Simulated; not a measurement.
`C[SiH]1CO1` + HCl → `Cl[SiH]1CO1` + CH₄ at 600 K and 1 bar (ligand exchange at the Si–C bond).

Calculated with an electronic-structure code (gas phase, PBE0-D4/def2-TZVP geometries, no zero-point term in ΔE). CCSD(T)/CBS is the MP2 limit (def2-TZVPP, def2-QZVPP) plus CCSD(T) − MP2 in def2-TZVPP, frozen cores. This one scheme is used for every species.

```csv
species,CCSD(T)/CBS energy (Eh),H − E (kJ/mol),S (J/(mol·K))
`C[SiH]1CO1`,-443.95856,251.1,383.9
HCl,-460.38127,35.4,207.2
`Cl[SiH]1CO1`,-863.91561,150.7,361.5
CH₄,-40.46206,140.4,215.7
```

H − E and S are ideal-gas, rigid-rotor, harmonic terms from PBE0-D4/def2-TZVP, for one conformer and one mirror image of each species. 1 Eh = 2625.50 kJ/mol, R = 8.31446 J/(mol·K).

Question: By hand: ΔE, ΔH, ΔS and ΔG.

Answer: ΔE = (-863.91561) + (-40.46206) − (-443.95856) − (-460.38127) = -0.03784 Eh = -99.3 kJ/mol. Δ(H − E) = 150.7 + 140.4 − 251.1 − 35.4 = 4.6, so ΔH = -94.7 kJ/mol. ΔS = 361.5 + 215.7 − 383.9 − 207.2 = -13.9 J/(mol·K). ΔG = -94.7 − 600 × (-13.9)/1000 = -86.4 kJ/mol.

Question: By hand: the equilibrium constant, and the temperature at which ΔG would vanish if ΔH and ΔS stayed fixed.

Answer: log₁₀ K = −ΔG/(RT ln 10) = 7.5. ΔG = 0 at ΔH/ΔS = 6813 K, far beyond where these terms or the molecules hold.

The number of gas molecules stays the same, so ΔS is small and ΔH decides. A doubt of 5 kJ/mol in ΔE shifts log₁₀ K by 0.4 here. Other conformers and mirror images would add mixing entropy, several J/(mol·K) or more a flexible species. These are equilibria of isolated gas molecules and say nothing of rates. Largest T1 diagnostic: 0.013 (customary marks: 0.02 for closed shells, 0.045 for open ones).

Wall-clock times of runs on species here (2 to 10 atoms): PBE0-D4/def2-TZVPP single point (4 runs), 0.2 to 3.1 s each; PBE0-D4/def2-TZVP relaxation (4 runs), 0.65 to 23 s each; MP2/def2-QZVPP single point (2 runs), 20 to 26 s each; PBE0-D4/def2-TZVP vibrational analysis (4 runs), 1.5 s to 2.3 min each. They ran on 2 threads of Arm Neoverse V1 or Arm Neoverse V2 (where recorded). Some hosts were shared, and the program was a development build.
